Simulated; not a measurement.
Species: Bk34+. Configuration: [Kr] 4d10 4f14 5s2 6p1 (not the ground configuration). Method: non-relativistic Kohn-Sham, SCAN, spin-unpolarised, spherical densities, point nucleus; meta-GGA in the generalised Kohn-Sham scheme; relativity is left out, which matters for an element this heavy; computed with a radial shooting solver on a logarithmic mesh with Libxc functionals.

Local quantities along the radius. ELF = 1/(1 + alpha^2) is the electron localisation function; alpha = (tau - tau_W)/tau_unif compares the Pauli kinetic energy density with that of the uniform gas.

```
   r/bohr * ELF (the largest magnitude, 0.999, reaches the edge; | marks zero)
0.0006788 |                                                      *
 0.000784 |                                                      *
0.0008982 |                                                      *
 0.001029 |                                                      *
 0.001179 |                                                      *
 0.001362 |                                                      *
  0.00156 |                                                      *
 0.001787 |                                                      *
 0.002048 |                                                      *
 0.002365 |                                                      *
 0.002709 |                                                      *
 0.003104 |                                                      *
 0.003556 |                                                      *
 0.004107 |                                                      *
 0.004705 |                                                      *
  0.00539 |                                                      *
 0.006176 |                                                     *
 0.007132 |                                                     *
 0.008171 |                                                    *
 0.009362 |                                                   *
  0.01073 |                                                 *
  0.01229 |                                             *
  0.01419 |                                      *
  0.01626 |                             *
  0.01863 |                      *
  0.02134 |                  *
  0.02465 |                  *
  0.02824 |                      *
  0.03235 |                            *
  0.03706 |                                  *
   0.0428 |                                      *
  0.04904 |                                     *
  0.05618 |                                 *
  0.06437 |                          *
  0.07434 |                     *
  0.08517 |                     *
  0.09758 |                          *
   0.1118 |                                 *
   0.1291 |                                    *
   0.1479 |                                 *
   0.1695 |                         *
   0.1942 |                  *
   0.2224 |                    *
   0.2569 |                             *
   0.2943 |                                     *
   0.3372 |                                       *
   0.3863 |                                     *
   0.4461 |                           *
   0.5111 |                 *
   0.5856 |          *
   0.6709 |      *
   0.7748 | *
   0.8877 |*
    1.017 |  *
    1.165 |         *
    1.346 |         *
    1.542 |   *
    1.766 |*
    2.024 *
    2.337 *
```

On this mesh the ELF has minima near r = 0.021, 0.085, 0.19, 0.89 bohr, which separate the shells, and maxima near 0.043 (0.70), 0.13 (0.67), 0.34 (0.73), 1.3 (0.18).

Timing: the calculation behind this took 0.14 s of wall time on one thread (processor not recorded).
